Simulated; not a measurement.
Complexes of Ni with 8 d electrons: PBE0-D4/def2-SVP single points on relaxed structures, gas phase. Core potentials for I, no spin–orbit coupling. HOMO and LUMO are taken over both spins. Binding counts from free atoms in the multiplicity of their measured ground term, without zero-point energy. Singlets are spin-restricted. Names give formal oxidation states. A dash marks a value that wasn't run or was left out as unsound. The structures are stationary points that may keep the symmetry of their start. Remarks come from the PBE and PBE0 runs and from stability tests at other levels; not every state was tested.

```csv
species,atoms,state,geometry,HOMO (eV),LUMO (eV),gap (eV),binding per atom (eV),point group (within 0.1 Å),remarks
Ni(dadMe)(CCH)2 (C8H10N2Ni),21,singlet,PBE0-D4/def2-SVP,-5.93,-3.08,2.85,4.49,–,restricted SCF unstable in HF
NiI2(THF)2 (C8H16I2NiO2),29,triplet,r2SCAN-D4/def2-SVP,-6.21,-2.53,3.68,4.14,–,–
NiCl2(CO)2 (NiC2Cl2O2),7,triplet,B3LYP-D4/def2-SVP,-7.67,-3.76,3.91,–,C2,singlet lower at PBE0
NiBr2(CNMe)2 (C4H6Br2N2Ni),15,triplet,PBE-D4/def2-SVP,-6.19,-2.37,3.82,–,–,singlet lower at PBE0
NiMe2 (C2H6Ni),9,triplet,r2SCAN-D4/def2-TZVP,-6.20,-2.34,3.86,3.50,C2v,singlet lower at PBE
cis-NiI2(PMe2H)2 (C4H14I2NiP2),23,singlet,r2SCAN-D4/def2-SVP,-5.73,-1.82,3.91,–,–,"triplet lower at PBE0, restricted SCF unstable in HF"
trans-NiH2(NH3)2 (NiN2H8),11,singlet,B3LYP-D4/def2-SVP,-4.56,0.43,4.99,2.95,–,–
[Ni(H2O)4]2+ (NiO4H8²⁺),13,triplet,PBE-D4/def2-SVP,-18.83,-12.63,6.21,–,–,–
cis-NiMe2(NCMe)2 (C6H12N2Ni),21,singlet,r2SCAN-D4/def2-SVP,-4.86,0.06,4.92,4.17,–,restricted SCF unstable in HF
NiH2(SeMe2)2 (C4H14NiSe2),21,singlet,PBE-D4/def2-SVP,-4.59,0.44,5.03,3.46,C2,–
```

The gap (eV) runs from 2.85 (Ni(dadMe)(CCH)2) to 6.21 ([Ni(H2O)4]2+).

Cost: 30 of the runs behind this (inputs of 7 to 29 atoms) needed 1.6 to 97 s of wall time each (median 17 s), on 2 to 6 threads of various AMD EPYC, Arm Neoverse and Intel Xeon processors, plus one NVIDIA H100 GPU for 5 of the runs. For example: PBE0-D4/def2-SVP single point (10 runs, 7 to 29 atoms), 1.6 to 28 s each on 2 to 6 threads, plus one NVIDIA H100 GPU for one of the runs; r2SCAN-D4/def2-TZVP relaxation (9 atoms), 79 s on 2 threads. This isn't a like-for-like benchmark. The hosts and some GPUs were shared, and the program was a development build.
